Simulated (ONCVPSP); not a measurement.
# Ga ONCV: all-electron and pseudo phase curves

ONCVPSP 4.0.1 input, shortened (lines: element, Z, core and valence counts, functional; n l f; lmax; l rc ep ncon nbas qcut; lloc lpopt rc5 dvloc0; l nproj debl; icmod fcfact rcfact), PBE, fully relativistic:

```
  Ga 31.00    6    1        4      upf
    1    0    2.00
    2    0    2.00
    2    1    6.00
    3    0    2.00
    3    1    6.00
    3    2   10.00
    4    0    1.00
    1
    0    1.45    0.00    4    7    4.60
    1    1.45    0.18    5    9    5.50
    4    5    1.20    1.00
    0    1    2.10
    1    2    1.90
    3    2.50    1.05
```

Open shells are filled in proportion to 2j + 1.

In the p channel the program set the typed energies aside and used 0.050, 1.950 Ha (j = l + 1/2; the other j can differ).

The phase is arctan(r·R′/R) of the radial function R(r), unwrapped; energies in Ha, scanned from -2 to 5 Ha. A pole is an energy at which the radial function vanishes at the test radius. The pseudo phase is shifted by a multiple of π to meet the all-electron one at the reference energy, and phase errors are pseudo minus all-electron; the curves can meet again beyond the range given. Levels narrower than the energy grid can be missing from the lists of poles.

| channel | radius (bohr) | reference energy (Ha) | poles, all-electron | poles, pseudo | unbroken range about the reference energy with phases within 0.05 rad | phase error 1 Ha above the reference energy (rad) |
| --- | --- | --- | --- | --- | --- | --- |
| s | 1.47 | -0.96 | 4.29 | 4.07 | -1.6 to -0.9 | +0.043 |
| p3/2 | 1.47 | 0.05 | none | none | the whole range | +0.000 |
| p1/2 | 1.47 | 0.05 | none | none | the whole range | +0.000 |

Note: ghosts flagged at negative energy: p3/2 at -97.3 eV, p1/2 at -102.9 eV; no localised positive-energy state flagged. A true bound ghost makes a file unfit for plane-wave use.

Phases in the p3/2 channel:

```csv
E (Ha),all-electron,pseudo
-1.98,1.069,1.083
-1.80,1.026,1.036
-1.62,0.976,0.984
-1.44,0.917,0.923
-1.26,0.847,0.852
-1.08,0.763,0.767
-0.90,0.661,0.664
-0.72,0.538,0.540
-0.54,0.390,0.392
-0.36,0.217,0.217
-0.18,0.023,0.023
0.00,-0.179,-0.179
0.18,-0.375,-0.375
0.36,-0.552,-0.552
0.54,-0.703,-0.703
0.72,-0.829,-0.829
0.90,-0.933,-0.933
1.08,-1.018,-1.018
1.26,-1.089,-1.089
1.44,-1.148,-1.148
1.62,-1.198,-1.198
1.80,-1.240,-1.240
1.98,-1.277,-1.277
2.16,-1.309,-1.309
2.34,-1.337,-1.337
2.52,-1.362,-1.362
2.70,-1.384,-1.384
2.88,-1.404,-1.404
3.06,-1.422,-1.422
3.24,-1.439,-1.439
3.42,-1.455,-1.454
3.60,-1.469,-1.468
3.78,-1.482,-1.481
3.96,-1.495,-1.494
4.14,-1.506,-1.505
4.32,-1.518,-1.516
4.50,-1.528,-1.526
4.68,-1.539,-1.536
4.86,-1.548,-1.546
```

Timing: the ONCVPSP run behind this needed 2.6 s of wall time on one thread (processor not recorded).
